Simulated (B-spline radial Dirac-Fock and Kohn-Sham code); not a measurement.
**Pa: non-radiative channels of the 3p1/2 vacancy**

System: neutral protactinium, configuration [Rn] 5f2 6d1 7s2.

Model: one-electron (LDA, Dirac) transition rates at Dirac-Fock energies. Program: an atomic code on a B-spline grid. Kinetic energies are configuration averages from the vacuum level; the two-hole energies are estimated from single-hole states.

```tsv
transition	kinetic energy (eV)	width (meV)	share (%)
M2-M3N4	31.02	90.8	0.6
M2-M3N5	72.49	235	1.6
M2-M4N2	120.0	830	5.7
M2-M5N1	124.7	123	0.8
M2-M5N2	286.6	928	6.4
M2-M4N3	340.9	595	4.1
M2-M3N6	415.2	484	3.3
M2-M3N7	426.4	401	2.8
M2-M4N4	602.0	280	1.9
M2-M4N5	641.3	426	2.9
M2-M4N6	987.3	2640	18.1
M2-M4N7	995.8	4150	28.5
M2-M4O1	1059.6	197	1.4
M2-M4O2	1125.1	160	1.1
M2-M5N6	1152.3	136	0.9
M2-M4O3	1176.9	130	0.9
M2-M4O5	1284.4	87.4	0.6
M2-M5O2	1292.1	137	0.9
M2-N2N3	2730.2	148	1.0
M2-N2N4	2994.7	153	1.0
M2-N2N5	3029.7	239	1.6
M2-N2N6	3374.4	98.9	0.7
M2-N2N7	3382.7	162	1.1
M2-N6N7	4245.2	169	1.2
```

Coster-Kronig rates are the weakest part of this model and often come out 1.5 to 2.5 times too large. The listed channels hold 89 % of the non-radiative rate. Summed by principal shells, of 14.5 eV in all: MMN 79.3 %, MNN 9.1 %, MMO 7.8 %, MNO 2.3 %, MMP 1.0 %, MNP 0.3 %.

Values without a named source are computed, but for edge energies of neutral atoms, which are taken from tables.
